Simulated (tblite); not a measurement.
Parent: `[CH3:1][O:2][CH2:3][Si@H:4]([NH2:5])[O:6][SiH3:7]` with C1–O2–C3–Si4 178°, O2–C3–Si4–N5 48°, C3–Si4–N5–H -26° and -168°, C3–Si4–O6–Si7 44°, C2H11NO2Si2.

Computed geometry: GFN2-xTB, gas phase. One conformer each, not checked by frequencies here.

| coordinate of the parent | value |
| --- | --- |
| C1–O2 | 1.401 Å |
| O2–C3 | 1.416 Å |
| C3–Si4 | 1.904 Å |
| Si4–N5 | 1.714 Å |
| Si4–O6 | 1.628 Å |
| O6–Si7 | 1.620 Å |
| C1–O2–C3 | 113.2° |
| O2–C3–Si4 | 107.2° |
| C3–Si4–N5 | 105.7° |
| C3–Si4–O6 | 109.4° |
| N5–Si4–O6 | 115.5° |
| Si4–O6–Si7 | 154.1° |

Task: How does the shared frame change in `[CH3:1][CH2:2][C@@H:3]([O:4][CH3:5])[Si@@H:6]([NH2:7])[O:8][SiH3:9]` with C1–C2–C3–O4 -179°, C2–C3–O4–C5 -77°, C2–C3–Si6–N7 -44°, C3–Si6–N7–H -50° and 174°, C3–Si6–O8–Si9 -144°, C4H15NO2Si2? Atoms pair as C1 = C5, O2 = O4, C3 = C3, Si4 = Si6, N5 = N7, O6 = O8, Si7 = Si9 (parent first).

Result: 
```
    parent    relative  value in the relative  change
     C1–O2       C5–O4                1.403 Å  +0.002
     O2–C3       O4–C3                1.429 Å  +0.013
    C3–Si4      C3–Si6                1.908 Å  +0.004
    Si4–N5      Si6–N7                1.722 Å  +0.008
    Si4–O6      Si6–O8                1.624 Å  -0.004
    O6–Si7      O8–Si9                1.615 Å  -0.005
  C1–O2–C3    C5–O4–C3                 115.4°    +2.2
 O2–C3–Si4   O4–C3–Si6                 101.2°    -6.0
 C3–Si4–N5   C3–Si6–N7                 106.8°    +1.1
 C3–Si4–O6   C3–Si6–O8                 112.4°    +3.0
 N5–Si4–O6   N7–Si6–O8                 107.5°    -8.0
Si4–O6–Si7  Si6–O8–Si9                 155.0°    +0.9
```

Of the parent's bonds, O2–C3 changes most (+0.013 Å). Bonds of the relative outside the shared frame: C1–C2 1.522, C2–C3 1.530 Å. Point group C1 → C1.

Task: How does the shared frame change in `[CH3:1][O:2][C@@H:3]([CH2:4][C:5]#[N:6])[Si@@H:7]([NH2:8])[O:9][SiH3:10]` with C1–O2–C3–C4 76°, O2–C3–C4–C5 -81°, O2–C3–Si7–N8 67°, C3–Si7–N8–H -49° and 174°, C3–Si7–O9–Si10 -66°, C4H12N2O2Si2? Atoms pair as C1 = C1, O2 = O2, C3 = C3, Si4 = Si7, N5 = N8, O6 = O9, Si7 = Si10 (parent first).

Result: 
| parent | relative | value in the relative | change |
| --- | --- | --- | --- |
| C1–O2 | C1–O2 | 1.408 Å | +0.007 |
| O2–C3 | O2–C3 | 1.416 Å | 0.000 |
| C3–Si4 | C3–Si7 | 1.910 Å | +0.006 |
| Si4–N5 | Si7–N8 | 1.716 Å | +0.002 |
| Si4–O6 | Si7–O9 | 1.621 Å | -0.007 |
| O6–Si7 | O9–Si10 | 1.623 Å | +0.003 |
| C1–O2–C3 | C1–O2–C3 | 115.2° | +2.0 |
| O2–C3–Si4 | O2–C3–Si7 | 104.5° | -2.7 |
| C3–Si4–N5 | C3–Si7–N8 | 105.0° | -0.7 |
| C3–Si4–O6 | C3–Si7–O9 | 109.9° | +0.5 |
| N5–Si4–O6 | N8–Si7–O9 | 109.1° | -6.4 |
| Si4–O6–Si7 | Si7–O9–Si10 | 156.7° | +2.6 |

Of the parent's bonds, C1–O2, C3–Si4 and Si4–O6 change most and about equally (-0.007 to +0.007 Å). Bonds of the relative outside the shared frame: C3–C4 1.544, C4–C5 1.436, C5≡N6 1.145 Å. Point group C1 → C1.

Cost: 3 timed runs behind this (GFN2-xTB geometry optimisation; inputs of 18 to 24 atoms) needed 0.74 to 4.2 s of wall time each, on one thread of Arm Neoverse N1 or Arm Neoverse V2. The hosts were shared with other jobs, which can slow a run.
